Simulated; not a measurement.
Species: Rf II. Configuration: [Rn] 5f14 6d1 7s2. Method: scalar-relativistic Kohn-Sham, PBE, spin-polarised, spherical densities, point nucleus; open shells are filled with parallel spins first (spin-orbit coupling, left out, can overturn this in heavy ions); hard spherical wall at 5 bohr; computed with a radial shooting solver on a logarithmic mesh with Libxc functionals.

Normalised radial functions P(r) = r R(r), r in bohr:

r           6d up
0.002423   0.0001
0.002799   0.0002
0.003258   0.0003
0.003763   0.0004
0.004346   0.0006
0.005059   0.0009
0.005843   0.0013
0.006748   0.0019
0.007855   0.0028
0.009072   0.0041
0.01048    0.0058
0.0122     0.0084
0.01409    0.0117
0.01627    0.0163
0.01894    0.0229
0.02187    0.0311
0.02526    0.0416
0.02941    0.0555
0.03396    0.0714
0.03922    0.0895
0.04566    0.1100
0.05273    0.1287
0.06139    0.1443
0.07089    0.1509
0.08188    0.1450
0.09532    0.1204
0.1101     0.0769
0.1271     0.0151
0.148     -0.0627
0.1709    -0.1352
0.1974    -0.1891
0.2298    -0.2061
0.2654    -0.1712
0.3065    -0.0856
0.3568     0.0440
0.4121     0.1741
0.4759     0.2750
0.554      0.3144
0.6398     0.2699
0.7389     0.1493
0.8602    -0.0360
0.9935    -0.2336
1.157     -0.4303
1.336     -0.5803
1.543     -0.6804
1.796     -0.7272
2.074     -0.7192
2.395     -0.6678
2.788     -0.5749
3.22      -0.4572
3.719     -0.3194
4.329     -0.1618
5         0.0000

6d up: eigenvalue -7.639 eV, 3 radial nodes at r = 0.131, 0.340, 0.837 bohr, <r> = 2.24 bohr, 90 % of the charge inside 3.31 bohr.

The run behind this took 0.44 s (wall time) on one thread (processor not recorded).
